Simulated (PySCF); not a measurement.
## Magnetic susceptibility: `CCS[SiH2]N[SiH3]`, C$_{2}$H$_{11}$NSSi$_{2}$

Geometry (Å), atoms numbered from 1 in this order:
```xyz
17

C    -2.9028   -0.2527    0.0573
C    -2.2188    1.0843    0.2612
S    -0.5867    0.9728    1.0880
Si    0.5929    0.1324   -0.4964
N     2.2354    0.6462   -0.3029
Si    3.6576   -0.3043    0.0338
H    -3.9072   -0.1114   -0.3737
H    -3.0069   -0.7924    1.0102
H    -2.3331   -0.8972   -0.6306
H    -2.8142    1.7340    0.9203
H    -2.0936    1.6215   -0.6923
H    -0.0400    0.6177   -1.7661
H     0.6264   -1.3592   -0.5106
H     2.3612    1.6557   -0.2648
H     3.2928   -1.7368   -0.1611
H     4.7732    0.0614   -0.8933
H     4.1604   -0.1130    1.4308
```

Level of theory: GIAO B3LYP/pcSseg-1 magnetisability, rotational g tensor and spin-rotation constants, non-relativistic, gas phase in PySCF. Geometry: PBE0-D3(BJ)/def2-SVP.

Task: How diamagnetic is it, and how anisotropic?

Result: Isotropic -1427 × 10⁻³⁰ J/T², or -85.9 × 10⁻⁶ cm³/mol; principal values -1561, -1384, -1336 × 10⁻³⁰ J/T², anisotropy 205 × 10⁻³⁰ J/T² (root of half the summed squared differences of the principal values). The susceptibility is in cgs units.

Task: Split it along the inertial axes a, b, c into diamagnetic and paramagnetic parts about the centre of mass, with the quadrupole moment.

Result: 
| axis | χ (10⁻⁶ cm³/mol) | diamagnetic (10⁻⁶ cm³/mol) | paramagnetic (10⁻⁶ cm³/mol) | summed x² of all electrons (Å²) | quadrupole Θ (D Å) |
| --- | --- | --- | --- | --- | --- |
| a | -92.5 | -367.3 | 274.8 | 413.2 | +5.92 |
| b | -83.9 | -1894.8 | 1810.9 | 53.1 | -4.15 |
| c | -81.4 | -1978.4 | 1897.0 | 33.4 | -1.78 |

Anisotropies 2χaa − χbb − χcc = -19.8 and 2χbb − χaa − χcc = +6.2 × 10⁻⁶ cm³/mol. Θ is traceless in Buckingham's convention.

Task: And the rotational g tensor?

Result: 
```tsv
axis	rotational constant (GHz)	g	nuclear part	electronic part
a	5.4384	-0.0545	0.6474	-0.7020
b	0.6919	-0.0078	0.5808	-0.5886
c	0.6585	-0.0086	0.5782	-0.5868
```
Asymmetric top; isotopes 12C, 1H, 14N, 32S, 28Si; no vibrational averaging.

Timing: the PySCF run behind this (17 atoms in its input) needed 37 s of wall time on one thread of Arm Neoverse V2, with a peak memory of 0.8 GiB. The host was shared, so the time is rough.
